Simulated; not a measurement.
**Ligand exchange: CH3K + Zr(NH2)4 → KNH2 + Zr(CH3)(NH2)3**

Species: CH3K `[CH3][K]`, singlet; Zr(NH2)4, singlet; KNH2 `[NH2][K]`, singlet; Zr(CH3)(NH2)3, singlet. The partners trade CH3 for NH2: K–CH3 and Zr–NH2 bonds give way to K–NH2 and Zr–CH3.

Shapes, held fixed at every level: PBE0-D4/def2-TZVP. Flexible molecules stand in one conformer, not always the lowest. Programs: an electronic-structure code. The zero-point and thermal change to 298 K, harmonic and unscaled (PBE0-D4/def2-TZVP), is -0.8 kJ/mol.

**Question.** Estimate ΔH(298 K) of this reaction.

**Answer.** The highest level, CCSD(T)/def2-TZVPP, gives ΔH(298 K) = +34.5 kJ/mol; the levels span +28.4 to +51.7. The column of differences is taken from that level and isn't an error. No measured value is set beside it here. For atoms past krypton def2 sets carry core potentials with scalar relativity. Outer-core shells of K, Zr are correlated, in sets that cover them unevenly.

```
               level                   kind  ΔH(298 K) (kJ/mol)  less CCSD(T)/def2-TZVPP
       HF/def2-TZVPP           Hartree–Fock               +32.5                     -2.0
r2SCAN-D4/def2-TZVPP               meta-GGA               +28.4                     -6.1
 B3LYP-D4/def2-TZVPP          global hybrid               +38.2                     +3.7
 BHLYP-D4/def2-TZVPP          global hybrid               +34.1                     -0.4
        MP2/def2-SVP    perturbation theory               +48.6                    +14.1
    CCSD(T)/def2-SVP  coupled cluster or CI               +51.7                    +17.2
       CCSD/def2-SVP  coupled cluster or CI               +49.9                    +15.4
  CCSD(T)/def2-TZVPP  coupled cluster or CI               +34.5                      0.0
```

Cost: 24 timed runs behind this (inputs of 4 to 14 atoms) needed 0.5 s to 24 min of wall time each (median 4.3 s), on 2 to 4 threads of AMD EPYC 7R13 or Arm Neoverse V2 (where recorded), plus one NVIDIA H100 GPU for 6 of the runs. Some hosts and some GPUs were shared with other jobs. The program was a development build.
